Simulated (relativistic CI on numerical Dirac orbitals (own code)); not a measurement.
# Line list: Electric-dipole lines, Ra XXVII

Calculated at this level of theory: Dirac-Coulomb-Breit CI, KLI orbitals optimised for each configuration, model QED, unscaled Slater integrals (own radial code, finite nucleus).

Configuration list (outside the closed core [Kr] 4d10): 4f14 5s2, 4f14 5s 5p, 4f14 5s 5d, 4f13 5s2 5p, 4f14 5s 5f, 4f14 5p 5d, 4f14 5s 5g, 4f13 5s2 5d, 4f14 5p2, 4f13 5p3, 4f13 5p2 5d, 4f14 5d2, 4f13 5p 5d2, 4f13 5d3, 4f14 5f2, 4f13 5p 5f2, 4f13 5d 5f2. Double excitations out of closed p, d and f shells are left out; levels of such configurations are missing from the list, as are those of other unlisted configurations, and high levels can miss mixing partners.

```tsv
λ vac (Å)	Lower	Upper	A (s⁻¹)	E lower (10³ cm⁻¹)	E upper (10³ cm⁻¹)
81.129	4f13 5s2 5p 3G_3 [9]	4f13 5s2 5d 3G°_3 [40]	2.97e+11	1276.5	2509.1
81.296	4f13 5s2 5p 3D_3 [7]	4f13 5s2 5d 3G°_4 [34]	2.43e+11	1209.1	2439.2
81.563	4f13 5s2 5p 3G_4 [8]	4f13 5s2 5d 3G°_4 [34]	3.45e+11	1213.2	2439.2
81.663	4f13 5s2 5p 3D_3 [7]	4f13 5s2 5d 3F°_3 [33]	4.52e+11	1209.1	2433.7
82.453	4f14 5s 5p 3P°_0 [2]	4f14 5s 5d 3D_1 [14]	3.77e+11	421.7	1634.5
82.519	4f13 5s2 5p 3G_3 [9]	4f13 5s2 5d 3H°_4 [36]	5.77e+11	1276.5	2488.3
82.616	4f13 5s2 5p 3F_2 [10]	4f13 5s2 5d 3F°_2 [37]	3.98e+11	1286.0	2496.4
82.647	4f13 5s2 5p 3G_4 [8]	4f13 5s2 5d 3H°_5 [32]	5.87e+11	1213.2	2423.1
83.172	4f13 5s2 5p 3D_3 [7]	4f13 5s2 5d 3P°_2 [31]	5.78e+11	1209.1	2411.5
83.179	4f13 5p3 3G_5 [58]	4f13 5p2 5d 3I°_6 [168]	6.43e+11	2633.2	3835.5
83.756	4f14 5p2 3P_0 [6]	4f14 5p 5d 3D°_1 [28]	7.44e+11	968.9	2162.9
83.888	4f14 5s 5p 3P°_1 [3]	4f14 5s 5d 3D_2 [17]	6.03e+11	456.8	1648.8
85.672	4f14 5p2 1D_2 [12]	4f14 5p 5d 3F°_3 [45]	4.82e+11	1368.1	2535.3
99.795	4f14 5s 5d 3D_1 [14]	4f14 5s 5f 3F°_2 [59]	5.15e+11	1634.5	2636.5
100.21	4f14 5s 5d 3D_2 [17]	4f14 5s 5f 3F°_3 [62]	5.18e+11	1648.8	2646.8
105.26	4f14 5s 5d 3D_3 [21]	4f14 5s 5f 3F°_4 [64]	6.88e+11	1713.9	2663.9
107.48	4f14 5s2 1S_0 [1]	4f14 5s 5p 1P°_1 [5]	3.64e+11	0.0	930.4
109.73	4f14 5s 5p 3P°_1 [3]	4f14 5p2 1D_2 [12]	1.39e+11	456.8	1368.1
109.83	4f14 5p2 3P_2 [25]	4f14 5s 5f 1F°_3 [70]	7.18e+11	1832.2	2742.7
110.90	4f14 5s 5p 1P°_1 [5]	4f14 5p2 3P_2 [25]	5.30e+11	930.4	1832.2
113.60	4f14 5s 5p 3P°_2 [4]	4f14 5s 5d 1D_2 [24]	1.72e+11	847.9	1728.2
115.47	4f14 5s 5p 3P°_2 [4]	4f14 5s 5d 3D_3 [21]	2.80e+11	847.9	1713.9
115.62	4f13 5s2 5p 3F_3 [23]	4f13 5s2 5d 3G°_4 [55]	2.06e+11	1721.7	2586.6
115.68	4f13 5s2 5p 3G_5 [13]	4f13 5s2 5d 3H°_6 [38]	2.95e+11	1633.0	2497.5
115.70	4f13 5s2 5p 3G_4 [20]	4f13 5s2 5d 3H°_5 [52]	2.93e+11	1705.4	2569.7
115.84	4f13 5s2 5p 3F_4 [18]	4f13 5s2 5d 3G°_5 [43]	2.05e+11	1656.0	2519.3
117.72	4f14 5p 5d 3F°_3 [45]	4f14 5d2 1G_4 [102]	3.16e+11	2535.3	3384.8
118.49	4f14 5p2 3P_1 [11]	4f14 5p 5d 3P°_2 [30]	2.30e+11	1360.9	2204.9
119.80	4f14 5p2 1D_2 [12]	4f14 5p 5d 3F°_3 [29]	1.64e+11	1368.1	2202.8
121.81	4f14 5p 5d 3D°_3 [57]	4f14 5d2 3F_4 [111]	3.52e+11	2622.4	3443.3
```

Terms are leading LS components. Brackets give the number of a level in order of energy, since labels repeat. The list gives strong lines, with weight on those to low levels, without lines whose two gauges differ by over a factor of 2.5, among the lowest 200 of 3180 levels, so that lines to higher ones, which can be the strongest, are missing. Levels whose partners in the same complex of configurations lie outside the list can be far off, and so can their lines. Rates are taken at the computed energies, electric ones in the length gauge.

At this charge energies of transitions that change n are usually good to better than 1 %, and those within a shell (Δn = 0) to a few per cent.

LS names give the leading component of a level, which can be under half, so a name can repeat, a term be missing and a line seem to break the LS rules.

Time and hardware: the calculation behind this took 4.8 s of wall time on one thread of Arm Neoverse N1. The host was shared with other jobs, which can slow a run.
